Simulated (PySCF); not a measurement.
Calculation: PBE-D3(BJ)/def2-TZVP // PBE0-D4/def2-SVP run with PySCF. All species are isolated molecules in the gas phase. One relaxed conformer stands for a flexible species; it need not be the lowest. Excitations are Tamm–Dancoff values on a coarser integration grid. The basis has no diffuse functions, so Rydberg states are missing or too high.

Reference species (SMILES): `C[O][In]([O]C)[O]C` (neutral, multiplicity 1).

| Item | Value |
|---|---|
| brightest of the four lowest singlets (TDA) | 4.07 eV |
| T1 excitation (TDA) | 3.03 eV |
| HOMO | -6.07 eV |

Changed species: `[N](C)([In]([N](C)C)[N](C)C)C` (3 of 3 OCH3 replaced by N(CH3)2; the reference has 0 of 3 OCH3 replaced by N(CH3)2).

What does the change do to the brightest of the four lowest singlets (TDA), T1 excitation (TDA) and HOMO?

the brightest of the four lowest singlets (TDA) falls by 0.19 eV, to 3.88 eV; the T1 excitation (TDA) falls by 0.41 eV, to 2.62 eV; the HOMO increases by 1.68 eV, to -4.39 eV.
